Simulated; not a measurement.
The rubidium ion Rb+, 36 electrons, occupied as [Kr].

Method: scalar-relativistic Kohn-Sham, SOGGA, spin-unpolarised, spherical densities, finite nucleus; Fermi nuclear charge, rms radius 4.2036 fm; computed with a radial shooting solver on a logarithmic mesh with Libxc functionals.

Energy parts (hartree):
| part | energy |
|---|---|
| total | -2978.89511 |
| kinetic | 3050.74238 |
| electron-nucleus | -7174.08441 |
| Hartree | 1242.85495 |
| exchange-correlation | -98.40803 |

Orbitals (lengths in bohr, moments of r in powers of bohr; r(max) is where P^2 peaks; r(90%) holds 90 % of the orbital's charge):
orbital  occ.  eigenvalue (hartree)  r(90%)   r(max)   <1/r>
1s          2             -552.2772  0.0721  0.02630   37.86
2s          2             -73.95491   0.275   0.1496   8.428
2p          6             -65.60062   0.253   0.1196   8.237
3s          2             -11.14289   0.759   0.4512   2.806
3p          6              -8.46345   0.790   0.4466   2.653
3d         10              -4.02770   0.856   0.3929   2.390
4s          2              -1.37883    2.15    1.261  0.9207
4p          6              -0.79212    2.59    1.427  0.7726

The highest occupied level is 4p at -21.555 eV. Summed over all electrons, <r^2> = 31.34 bohr^2, which gives a Langevin (diamagnetic) susceptibility term of -24.8 x 10^-6 cm^3/mol.

Cost: the run behind this took 0.1 s of wall time on one thread (processor not recorded).
